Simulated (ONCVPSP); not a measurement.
**How hard is this La ONCV potential?**

ONCVPSP 4.0.1 input, shortened (lines: element, Z, core and valence counts, functional; n l f; lmax; l rc ep ncon nbas qcut; lloc lpopt rc5 dvloc0; l nproj debl; icmod fcfact rcfact), revPBE, scalar-relativistic:

```
  La 57.00    9    4  -102130      upf
    1    0    2.00
    2    0    2.00
    2    1    6.00
    3    0    2.00
    3    1    6.00
    3    2   10.00
    4    0    2.00
    4    1    6.00
    4    2   10.00
    5    0    2.00
    5    1    6.00
    5    2    1.00
    6    0    1.00
    3
    0    2.90    0.00    4    7    3.80
    1    1.95    0.00    4    9    4.10
    2    2.70    0.00    4    7    3.00
    3    2.60    0.14    4    7    3.80
    4    4    1.90    0.00
    0    2    2.00
    1    2    0.70
    2    3    0.90
    3    3    2.20
    0    0.00    0.00
```

In the p channel the program set the typed energies aside and used -1.036, 0.250 Ha. In the f channel the program set the typed energies aside and used -0.371, 1.829, 4.029 Ha.

**Question.** For each optimised wave give the share of its norm inside rc, the residual kinetic energy above qcut (Ha) and the cutoffs (Ha) for errors of 10, 1, 0.1 and 0.01 mHa per electron.

**Answer.**

```json
{"wave": "5s", "norm inside rc": "0.985", "residual KE": "8.7e-06", "10 mHa": "2.0", "1 mHa": "3.1", "0.1 mHa": "5.7", "0.01 mHa": "7.6"}
{"wave": "6s", "norm inside rc": "0.170", "residual KE": "6.0e-05", "10 mHa": "1.8", "1 mHa": "4.8", "0.1 mHa": "7.0", "0.01 mHa": "16.6"}
{"wave": "5p", "norm inside rc": "0.646", "residual KE": "2.6e-03", "10 mHa": "4.0", "1 mHa": "17.5", "0.1 mHa": "67.0", "0.01 mHa": "77.3"}
{"wave": "p projector 2", "norm inside rc": "0.136", "residual KE": "2.2e-03", "10 mHa": "4.1", "1 mHa": "9.9", "0.1 mHa": "29.6", "0.01 mHa": "65.9"}
{"wave": "5d", "norm inside rc": "0.552", "residual KE": "5.6e-03", "10 mHa": "4.1", "1 mHa": "8.4", "0.1 mHa": "20.3", "0.01 mHa": "24.1"}
{"wave": "d projector 2", "norm inside rc": "0.109", "residual KE": "8.6e-03", "10 mHa": "4.4", "1 mHa": "5.9", "0.1 mHa": "11.4", "0.01 mHa": "27.4"}
{"wave": "d projector 3", "norm inside rc": "0.176", "residual KE": "4.2e-02", "10 mHa": "5.3", "1 mHa": "7.1", "0.1 mHa": "13.3", "0.01 mHa": "26.3"}
{"wave": "f projector 1", "norm inside rc": "0.961", "residual KE": "4.4e-01", "10 mHa": "28.4", "1 mHa": "34.1", "0.1 mHa": "50.9", "0.01 mHa": "80.7"}
{"wave": "f projector 2", "norm inside rc": "0.191", "residual KE": "9.8e-01", "10 mHa": "35.4", "1 mHa": "40.9", "0.1 mHa": "52.1", "0.01 mHa": "75.4"}
{"wave": "f projector 3", "norm inside rc": "0.176", "residual KE": "1.9e+00", "10 mHa": "26.1", "1 mHa": "41.7", "0.1 mHa": "47.0", "0.01 mHa": "51.5"}
```

The occupied waves need 18 Ha and 67 Ha for 1 and 0.1 mHa.

The ONCVPSP run behind this took 5.4 s of wall time on one thread (processor not recorded).
